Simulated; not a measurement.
Series SiH3X: LDA (SPW92)/def2-TZVP single points on relaxed structures, gas phase. Binding counts from free atoms in the multiplicity of their measured ground term, without zero-point energy. The structures are stationary points that may keep the symmetry of their start.

```
             species  atoms    state             geometry  HOMO (eV)  LUMO (eV)  gap (eV)  binding per atom (eV)  point group (within 0.1 Å)
 Si(CF3)H3 (CH3F3Si)      8  singlet   r2SCAN-D4/def2-SVP      -8.26      -0.96      7.29                   4.24                         C3v
  Si(SMe)H3 (CH6SSi)      9  singlet     PBE-D4/def2-TZVP      -5.83      -0.97      4.86                   3.75                           –
Si(vinyl)H3 (C2H6Si)      9  singlet     PBE-D4/def2-TZVP      -7.01      -1.76      5.25                   4.15                           –
  Si(OMe)H3 (CH6OSi)      9  singlet    PBE0-D4/def2-TZVP      -6.75      -0.85      5.91                   4.01                          Cs
 SiH3(NHMe) (CH7NSi)     10  singlet    PBE0-D4/def2-TZVP      -5.42      -0.57      4.85                   3.89                           –
Si(OAc)H3 (C2H6O2Si)     11  singlet   r2SCAN-D4/def2-SVP      -6.78      -1.50      5.29                   4.67                           –
     SiEtH3 (C2H8Si)     11  singlet  r2SCAN-D4/def2-TZVP      -7.32      -0.29      7.04                   4.02                           –
Si(NMe2)H3 (C2H9NSi)     13  singlet     PBE0-D4/def2-SVP      -5.15      -0.58      4.57                   4.09                          Cs
Si(PMe2)H3 (C2H9PSi)     13  singlet      PBE-D4/def2-SVP      -5.64      -0.78      4.86                   3.92                           –
SiH3(NHEt) (C2H9NSi)     13  singlet      PBE-D4/def2-SVP      -5.54      -0.63      4.91                   4.12                           –
```

The gap (eV) runs from 4.57 (Si(NMe2)H3) to 7.29 (Si(CF3)H3).

Run times: 30 of the runs behind this (inputs of 8 to 13 atoms) took 0.45 to 52 s of wall time each (median 2 s), on 4 threads of various Arm Neoverse and Intel Xeon processors. Of these: PBE0-D4/def2-TZVP single point (10 runs, 8 to 13 atoms), 0.95 to 8.6 s each; PBE-D4/def2-SVP relaxation (2 runs, 13 atoms), 6 to 11 s each; r2SCAN-D4/def2-SVP relaxation (2 runs, 8 to 11 atoms), 7.5 to 12 s each; PBE0-D4/def2-SVP relaxation (13 atoms), 52 s. The times give a sense of scale, and aren't a controlled comparison. The hosts were shared, and the program was a development build.
